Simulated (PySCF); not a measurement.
C2H3O2, charge -1, singlet, geometry from GFN2-xTB (a state made from the parent by changing its charge). Base run: MP2/def2-SV(P) run with PySCF.

PySCF was given this input:
```python
from pyscf import gto, scf, mp

mol = gto.Mole()
mol.atom = '''
    C    -1.34062645   -0.25966587   -0.01125242
    C     0.21626183    0.03938918   -0.00046918
    O     0.95675427   -0.95319656   -0.04878472
    O     0.52496979    1.23833985    0.06043305
    H    -1.75985557    0.00983710    0.95822432
    H    -1.52384791   -1.31573598   -0.20416257
    H    -1.82390135    0.34641276   -0.77691885
'''
mol.basis = 'def2-sv(p)'
mol.charge = -1
mol.verbose = 4
mol.build()

mf = scf.RHF(mol)
mf.kernel()

pt = mp.MP2(mf)
pt.kernel()
print('E(MP2) = %.10f' % pt.e_tot)
```

Each row names what was changed in the base input (with any setting that the change needs).

```json
[
 {"change": "base", "ΔE vs base (mEh)": "0.000", "MP2 correlation (Eh)": "-0.62415", "basis functions": "62"},
 {"change": "cart = on", "ΔE vs base (mEh)": "-29.561", "MP2 correlation (Eh)": "-0.64296", "basis functions": "66"},
 {"change": "method = ccsd(t)", "ΔE vs base (mEh)": "-37.924", "MP2 correlation (Eh)": "-0.62415", "basis functions": "62"},
 {"change": "method = cisd", "ΔE vs base (mEh)": "64.790", "MP2 correlation (Eh)": "-", "basis functions": "62"},
 {"change": "method = ccsd", "ΔE vs base (mEh)": "-18.739", "MP2 correlation (Eh)": "-0.62415", "basis functions": "62"},
 {"change": "frozen = 3", "ΔE vs base (mEh)": "7.415", "MP2 correlation (Eh)": "-0.61673", "basis functions": "62"},
 {"change": "frozen = 5", "ΔE vs base (mEh)": "?", "MP2 correlation (Eh)": "?", "basis functions": "62"},
 {"change": "density fitting = JK and correlation", "ΔE vs base (mEh)": "0.116", "MP2 correlation (Eh)": "-0.62425", "basis functions": "62"},
 {"change": "frozen = 4", "ΔE vs base (mEh)": "?", "MP2 correlation (Eh)": "?", "basis functions": "62"}
]
```

Problem. Some entries are withheld; supply them.

Solution. 
- frozen = 5, ΔE vs base (mEh): 68.985
- frozen = 5, MP2 correlation (Eh): -0.55516
- frozen = 4, ΔE vs base (mEh): 9.793
- frozen = 4, MP2 correlation (Eh): -0.61436
